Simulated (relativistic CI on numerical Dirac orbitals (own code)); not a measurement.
Calculated at this level of theory: Dirac-Coulomb-Breit CI, orbitals from a KLI potential per configuration, a model potential for QED, valence Slater integrals scaled by 0.85, P86 correlation energy added to each configuration (own radial code, finite nucleus).

CI space (outside the closed core [Xe] 4f14 5d10 5f14 6s2): 6p6 6d4, 6p6 6d3 7s, 6p6 6d3 7p, 6p6 6d2 7s 7p, 6p6 6d3 6f, 6p6 6d3 8s, 6p6 6d3 7d, 6p6 6d3 8p, 6p6 6d2 6f 7s, 6p6 6d3 9s, 6p6 6d3 8d, 6p6 6d3 7f, 6p6 6d3 9p, 6p6 6d3 5g, 6p6 6d3 9d, 6p5 6d5, 6p6 6d2 7p 8s, 6p6 6d2 5g 6f, 6p6 6d2 7s2, 6p6 6d 7s2 7p, 6p6 6d 6f 7s2, 6p6 6d 7s2 8s, 6p6 6d 7s2 7d, 6p6 6d 7s2 8p, 6p6 6d2 6f2, 6p6 6d 6f2 7s, 6p6 6d 6f2 7p, 6p6 6d 6f3, 6p6 6d 6f2 8s, 6p6 6d 6f2 7d, 6p6 6d 6f2 8p, 6p6 6d2 7s 8s, 6p6 6d 7s 7p 8s, 6p6 6d 6f 7s 8s, 6p6 6d 7s 8s2, 6p6 6d 7s 7d 8s, 6p6 6d 7s 8s 8p, 6p6 6d2 7p2, 6p6 6d 7s 7p2, 6p6 6d 7p3, 6p6 6d 6f 7p2, 6p6 6d 7p2 8s, 6p6 6d 7p2 7d, 6p6 6d 7p2 8p, 6p6 6d2 5g 7s, 6p6 6d 5g 7s2, 6p6 6d 5g 7s 7p, 6p6 6d 5g 6f 7s, 6p6 6d 5g 7s 8s, 6p6 6d 5g 7s 7d, 6p6 6d 5g 7s 8p, 6p6 6d2 6f 7p, 6p6 6d 6f 7s 7p, 6p6 6d 6f 7p 8s, 6p6 6d 6f 7p 7d, 6p6 6d 6f 7p 8p. Double excitations out of closed p, d and f shells are left out; levels of such configurations are missing from the list, as are those of other unlisted configurations, and high levels can miss mixing partners. These lack a partner that the ground configuration has and come out too high: 6p6 6d3 9s, 6p6 6d3 8d, 6p6 6d3 7f, 6p6 6d3 9p, 6p6 6d3 5g.

Correlation outside the listed configurations is missing or only estimated: errors of thousands of cm⁻¹ between configurations and terms are usual at this charge. Rates and lifetimes follow the computed energies and can be off by large factors. The fine structure of a lone outer electron comes out too small, for d and f at times inverted, and misplaced configurations move strength between like terms.

Outline of the computed level scheme of Bh IV. Lowest level of each configuration: 6p6 6d4 3P_0 at 0.0000 eV; 6p6 6d3 7s 5F_1 at 1.1953 eV; 6p6 6d2 7s2 3F_2 at 3.3634 eV.

Rates of lines that live on the mixing of spin multiplicities can be off by large factors.

LS names give the leading component of a level, which can be under half, so a name can repeat, a term be missing and a line seem to break the LS rules.

Run time: the calculation behind this took 24 s of wall time on one thread of Arm Neoverse V1. The host was shared, so the time is rough.
